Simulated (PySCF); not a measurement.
C₃H₆OSi, SMILES O=C1CC[SiH2]1. Atoms are numbered in the order given.

```xyz
11

O      1.9931    -0.0070     0.7248
C      0.8409    -0.0305     0.3947
C     -0.2915    -0.9535     0.9014
C     -1.3932    -0.6470    -0.1558
Si    -0.3933     0.8130    -0.8665
H      0.0286    -2.0066     0.9700
H     -0.5787    -0.6302     1.9174
H     -2.3824    -0.4237     0.2683
H     -1.5120    -1.4675    -0.8803
H     -0.8600     2.1714    -0.4612
H     -0.0712     0.8170    -2.3229
```
Charge 0, spin multiplicity 1.

The structure is a stationary point at ωB97X-D3(BJ)/def2-SVP. This is a generated structure with no PubChem entry under its InChIKey; it may be hypothetical.

Two levels are set side by side: PBE/pcSseg-1 (PySCF) and PBE0/pcSseg-1 (PySCF). GIAO shifts against H2O (¹⁷O), TMS (²⁹Si), TMS (¹H), TMS (¹³C) at the same level; non-relativistic, no solvent, atoms listed together averaged. Differences are taken from unrounded values.

| quantity | PBE0 |
|---|---|
| δ(¹⁷O) of O1 (ppm) | 855.5 |
| δ(¹³C) of C2 (ppm) | 244.8 |
| δ(¹³C) of C3 (ppm) | 64.0 |
| δ(¹³C) of C4 (ppm) | 2.2 |
| δ(²⁹Si) of Si5 (ppm) | -10.1 |
| δ(¹H) of H6, H7 (ppm) | 3.53 |
| δ(¹H) of H8, H9 (ppm) | 1.66 |
| δ(¹H) of H10, H11 (ppm) | 5.63 |

Task: What does PBE give, and how far is it from PBE0? (The exact figures need the calculation; the answer reports its results.)

Result: 
```tsv
quantity	PBE	PBE minus PBE0
δ(¹⁷O) of O1 (ppm)	836.8	-18.7
δ(¹³C) of C2 (ppm)	243.1	-1.7
δ(¹³C) of C3 (ppm)	66.9	3.0
δ(¹³C) of C4 (ppm)	2.3	0.1
δ(²⁹Si) of Si5 (ppm)	-15.0	-4.9
δ(¹H) of H6, H7 (ppm)	3.68	0.14
δ(¹H) of H8, H9 (ppm)	1.65	-0.01
δ(¹H) of H10, H11 (ppm)	5.82	0.19
```

Rough cost on one machine, each run with all the roots and properties that it gave: PBE0 against PBE within a factor of 2.
